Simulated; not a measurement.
Reactions of CH₃BBrClSi, SMILES `ClB1[SiH2]C1Br`.

Computed with an electronic-structure code on PBE0-D4/def2-TZVP structures; ΔE is electronic, products minus reactants. CBS: MP2 limit from def2 TZ/QZ plus the TZ coupled-cluster correction, frozen cores. This one scheme is used for every species, atoms too. Functionals use def2-TZVPP. No spin–orbit coupling; open shells (•) take unrestricted orbitals. Spin–orbit coupling would lower the free atoms: a little for B, C, Cl, Si; clearly for Br. Bonds to Br are less sure, by a few kJ/mol each and by 10 to 20 or more in all where they break to atoms, as the def2 sets lack core-valence functions. Scalar relativity is left out up to krypton. Each species was taken in one conformer, which may not be the lowest.

| reaction | B2PLYP (kJ/mol) |
| --- | --- |
| `ClB1[SiH2]C1Br` + CH₄ → `CC1[SiH2]B1Cl` + HBr | -5 |
| `ClB1[SiH2]C1Br` + H₂ → `ClB1C[SiH2]1` + HBr | -78 |
| `ClB1[SiH2]C1Br` + `C=CCC` → `BrC1B[SiH2]1` + `C=CC(C)Cl` | 130 |
| `ClB1[SiH2]C1Br` → B• + Br• + C• + Cl• + 3 H• + Si• | 2548 |
| `ClB1[SiH2]C1Br` + H₂ → `BrC1B[SiH2]1` + HCl | 57 |

(1) Give the CCSD(T)/CBS values in the same order. (Best estimate.)

Largest T1 diagnostic: 0.014, for B•.

## Answers

(1) The program gave: -9, -75, 127, 2581, 58 kJ/mol.

Wall times of runs on species here (2 to 12 atoms): PBE0-D4/def2-TZVPP single point (10 runs), 0.05 to 9.1 s each; PBE0-D4/def2-TZVP vibrational analysis (9 runs), 0.15 s to 6 min each. They ran on 2 to 4 threads of various AMD EPYC and Arm Neoverse processors (where recorded). Some hosts were shared, so the times are rough. The program was a development build.
